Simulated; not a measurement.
`C[S][Sn][Cl]` and `C[O][Sn][S]C` differ in one atom or group.

PBE0-D4/def2-TZVP geometries, multiplicity 1. Each molecule was computed in one conformer, which needn't be the lowest.

Elements past krypton have def2 core potentials.

| property | `C[S][Sn][Cl]` |
| --- | --- |
| LUMO energy (PBE/def2-TZVPP) / eV | -3.20 |
| LUMO energy (PBE0/def2-TZVPP) / eV | -2.58 |
| size of the dipole moment (B3LYP/def2-TZVPP) / D | 1.17 |
| HOMO–LUMO gap (PBE0/def2-TZVPP) / eV | 4.64 |
| LUMO energy (B3LYP/def2-TZVPP) / eV | -2.78 |
| HOMO–LUMO gap (PBE/def2-TZVPP) / eV | 2.95 |

**Question.** What does the change do to each property? (Best estimate.)

**Answer.** The program gave:
```tsv
property	`C[O][Sn][S]C`	shift
LUMO energy (PBE/def2-TZVPP) / eV	-2.84	0.36
LUMO energy (PBE0/def2-TZVPP) / eV	-2.21	0.37
size of the dipole moment (B3LYP/def2-TZVPP) / D	0.56	-0.61
HOMO–LUMO gap (PBE0/def2-TZVPP) / eV	4.53	-0.11
LUMO energy (B3LYP/def2-TZVPP) / eV	-2.42	0.36
HOMO–LUMO gap (PBE/def2-TZVPP) / eV	2.80	-0.15
```

With PBE0 the HOMO rises by 0.48 eV and the LUMO rises by 0.37 eV, so the gap narrows by about 0.11 eV. PBE moves the HOMO by 0.51 eV and ωB97M-V by 0.44 eV. Dipoles are sizes alone; their direction can turn.

B3LYP here is the variant with VWN-RPA as its local correlation; programs differ in this.

Wall times of runs on species here (7 to 11 atoms): PBE0-D4/def2-TZVPP single point (2 runs), 7 to 7.5 s each on 2 threads; PBE0-D4/def2-TZVP relaxation (2 runs), 17 to 57 s each on 2 threads, plus one NVIDIA H100 GPU for one of the runs. The processor wasn't recorded. Some GPUs were shared, and the program was a development build.
